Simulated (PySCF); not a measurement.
Cost against size for one kind of job: GIAO PBE0/pcSseg-1 NMR shielding, non-relativistic, gas phase in PySCF 2.14.0, density-fitted response routines; work: shieldings, charges and field gradients. Hardware: an Arm Neoverse N1 with one thread, no GPU (shared host). Times come from a shared host and carry two figures at best. Peak memory is the resident size of the whole Python process, interpreter and libraries included.

```json
{"species (SMILES)": "C=CC#C[SiH2]Br", "atoms": "11", "electrons": "78", "basis functions": "158", "SCF cycles": "12", "wall time": "34 s", "peak memory": "0.68 GiB"}
{"species (SMILES)": "C[CH2][AlH2-][NH+](C)C", "atoms": "20", "electrons": "58", "basis functions": "179", "SCF cycles": "12", "wall time": "?", "peak memory": "?"}
{"species (SMILES)": "C=C/C=C(/Br)B(F)F", "atoms": "12", "electrons": "86", "basis functions": "180", "SCF cycles": "12", "wall time": "?", "peak memory": "?"}
{"species (SMILES)": "C=C/C=C(\\Br)B(F)F", "atoms": "12", "electrons": "86", "basis functions": "180", "SCF cycles": "12", "wall time": "50 s", "peak memory": "0.78 GiB"}
{"species (SMILES)": "C[C@H](F)CCOBF", "atoms": "17", "electrons": "64", "basis functions": "181", "SCF cycles": "14", "wall time": "50 s", "peak memory": "0.81 GiB"}
{"species (SMILES)": "CCC[Si@H](F)CC", "atoms": "20", "electrons": "66", "basis functions": "191", "SCF cycles": "12", "wall time": "?", "peak memory": "?"}
{"species (SMILES)": "O=CCC(=O)C#C[Si@H]([SiH3])P", "atoms": "19", "electrons": "98", "basis functions": "236", "SCF cycles": "15", "wall time": "1.7 min", "peak memory": "1.0 GiB"}
{"species (SMILES)": "C#C[SiH2]N([SiH2]N=C)[Si@H](C)F", "atoms": "21", "electrons": "100", "basis functions": "246", "SCF cycles": "15", "wall time": "1.9 min", "peak memory": "1.1 GiB"}
{"species (SMILES)": "FC(F)(F)[Si]([SiH3])([SiH3])[Se][SiH3]", "atoms": "18", "electrons": "132", "basis functions": "250", "SCF cycles": "12", "wall time": "2.2 min", "peak memory": "1.2 GiB"}
```

Task: Estimate the withheld figures.

Result: `C[CH2][AlH2-][NH+](C)C`: 50 s, 0.83 GiB; `C=C/C=C(/Br)B(F)F`: 49 s, 0.78 GiB; `CCC[Si@H](F)CC`: 56 s, 0.85 GiB.

Task: Which species took longest, and how many times the shortest run?

Result: `FC(F)(F)[Si]([SiH3])([SiH3])[Se][SiH3]`, at 2.2 min: about 3.9 times the shortest (34 s).
